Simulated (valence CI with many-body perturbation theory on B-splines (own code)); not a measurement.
# Cm31+: calculated level list

Calculated by configuration interaction combined with many-body perturbation theory (CI+MBPT): five valence electrons over a frozen Dirac-Fock core [Kr] 4d10 4f14, radial functions for each j: 9 s, 9 p, 8 d, 6 f, 3 g, 1 h, with the one-electron correlation potential Σ1 (screened to all orders), the two-electron term Σ2, the three-electron term Σ3, Breit, model QED; selected single and double excitations, second order for the rest (own B-spline code, finite nucleus).

No measured spectrum was set against this ion. As an estimate, large intervals hold to a few tenths of a per cent, small ones and those within an open d or f shell to about a per cent. The list stops below the first excitations out of the core.

Levels 1 to 10 of 10, with energies above the lowest level, (5s^2 5p1/2^2 5p3/2) J=3/2. "Leading %" is the weight of the configuration and term that name the level; weights of strongly mixed levels are sums over their largest components and can fall short. In the jj column 3d3/2^4 stands for four electrons in 3d with j = 3/2.

```csv
No.,Configuration,Term,J,E (cm⁻¹),Leading %,Second component,Leading jj,g
1,5s2 5p3,2P°,3/2,0,48,27 % 5s2 5p3 2D°,5s^2 5p1/2^2 5p3/2 (99 %),1.353
2,5s2 5p3,4S°,3/2,710100,55,44 % 5s2 5p3 2D°,5s^2 5p1/2 5p3/2^2 (99 %),1.461
3,5s2 5p3,2D°,5/2,738670,99,,5s^2 5p1/2 5p3/2^2 (99 %),1.197
4,5s2 5p3,2P°,1/2,775540,99,,5s^2 5p1/2 5p3/2^2 (99 %),0.662
5,5s2 5p2 5d,2D,3/2,941280,40,34 % 5s2 5p2 5d 4F,5s^2 5p1/2^2 5d3/2 (99 %),0.789
6,5s2 5p2 5d,2D,5/2,1106600,32,20 % 5s2 5p2 5d 4D,5s^2 5p1/2^2 5d5/2 (96 %),1.213
7,5s 5p4,4P,5/2,1320800,67,27 % 5s 5p4 2D,5s 5p1/2^2 5p3/2^2 (94 %),1.467
8,5s 5p4,2S,1/2,1397500,60,27 % 5s 5p4 4P,5s 5p1/2^2 5p3/2^2 (95 %),2.074
9,5s 5p4,2P,3/2,1405200,44,34 % 5s 5p4 2D,5s 5p1/2^2 5p3/2^2 (92 %),1.183
10,5s2 5p3,2P°,3/2,1491300,51,28 % 5s2 5p3 2D°,5s^2 5p3/2^3 (99 %),1.313
```

The ionisation energy to 5s2 5p2 3P_0 of the next ion comes out as 1011.2 eV (NIST: 1030 ± 50 eV (theoretical)). All 10 levels together are meant to be complete up to 1595200 cm⁻¹.

Cost: the calculation behind this took 2.4 min of wall time on one thread of Arm Neoverse V2. The host was shared, so the time is rough.
